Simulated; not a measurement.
Values are calculated unless marked as measured or tabulated.
The berkelium ion Bk9+, configuration [Hg] 5f6 6p2. Code: a radial shooting solver on a logarithmic mesh with Libxc functionals. Model: scalar-relativistic Kohn-Sham, BLYP, spin-polarised, spherical densities, finite nucleus; open shells are filled with parallel spins first (spin-orbit coupling, left out, can overturn this in heavy ions); Fermi nuclear charge, rms radius 5.82 fm (estimated from 0.836 A^(1/3) + 0.57 fm).

Normalised radial functions P(r) = r R(r), r in bohr:

```
   r/bohr * 5p down, o 6s down, + 6p down (the largest magnitude, 1.45, reaches the edge; | marks zero, & curves that meet)
  0.00189                             & o
 0.002521                             +* o
 0.003362                             +* o
 0.004485                             |& o
 0.005981                             |+*o
 0.007978                             |+o*
  0.01064                             |o+ *
  0.01419                             o  +  *
  0.01893                           o |  +   *
  0.02525                         o   |   +   *
  0.03367                         o   |   +   *
  0.04491                          o  | + *
  0.05942                           *+o
  0.07925                    *    +   |    o
   0.1057                  *     +    |     o
    0.141                        *  + |o
    0.188                       o     |   +   *
   0.2508                     o       |      +        *
   0.3345                             |o+    *
   0.4461                *    +       |          o
    0.595  *                +         |       o
   0.7936      *              o       +
    1.059         o        *          |             +
    1.412           o              *  |                  +
    1.883                    o        *            +
    2.511                           o *    +
     3.35                             &+
    4.468                             &
```

5p down: eigenvalue -382.82 eV, 3 radial nodes at r = 0.0556, 0.159, 0.373 bohr, <r> = 0.675 bohr, 90 % of the charge inside 0.957 bohr. 6s down: eigenvalue -172.27 eV, 5 radial nodes at r = 0.0139, 0.0581, 0.149, 0.327, 0.696 bohr, <r> = 1.24 bohr, 90 % of the charge inside 1.73 bohr. 6p down (empty): eigenvalue -134.78 eV, 4 radial nodes at r = 0.0554, 0.157, 0.358, 0.790 bohr, <r> = 1.45 bohr, 90 % of the charge inside 2.03 bohr.

Timing: the run behind this took 0.35 s (wall time) on one thread (processor not recorded).
